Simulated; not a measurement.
Starting geometry of a relaxation: TiH2(CH3)2, start shape: tetrahedral.

```xyz
11

Ti     0.7254     0.0000     0.5129
H      0.7254     0.0000     2.3827
H      2.4882     0.0000    -0.1104
C     -0.3637     1.8863    -0.2572
H      0.0580     2.1834    -1.2174
H     -1.4251     1.6697    -0.3785
H     -0.2386     2.6972     0.4605
C     -0.3637    -1.8863    -0.2572
H      0.0580    -2.1834    -1.2174
H     -0.2386    -2.6972     0.4605
H     -1.4251    -1.6697    -0.3785
```
Charge 0, spin multiplicity 1.

Calculation: PBE0/def2-TZVP, restricted.

After 17 energy evaluations the energy has fallen by 1.02 eV and the intended bonds are there, in a shape that is tetrahedral. The end point (C2v): minimum.

Final distances Ti1–H2 1.713 Å, Ti1–H3 1.713 Å, Ti1–C4 2.035 Å, Ti1–C8 2.035 Å; angles at Ti1 108, 108, 108, 108, 111, 112°.

Bonds are judged by distance (1.2 times the sum of covalent radii, 1.32 for bridging hydrogen, 1.5 where pieces are held stiffly; atoms across a flat four-ring of two O, N, S or halogen bridges, and doubly bridged s-block atoms, are not joined).
